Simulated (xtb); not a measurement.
Input for xtb:
```
$ xtb mol.xyz --gfn 2 --ohess --json

# file mol.xyz
2

N     -0.00000000    -0.00000000    -0.12795744
H      0.00000000     0.00000000     0.89570205
```

Task: What does this run give for the total energy at the end of the optimisation, HOMO-LUMO gap, zero-point energy, harmonic frequencies (imaginary ones negative), dipole moment?

Result (without `--uhf 2` this runs NH with no unpaired electrons set, though its ground state is a triplet; the smeared occupations put one electron in each of two degenerate π orbitals, hence the zero gap):
```json
{
  "total_energy_at_the_end_of_the_optimisation": "-3.2044 Eh",
  "HOMO-LUMO gap": "0.00 eV",
  "zero_point_energy": "4.7 kcal/mol",
  "harmonic frequencies (imaginary ones negative)": "3284 cm⁻¹",
  "dipole_moment": "1.71 D"
}
```
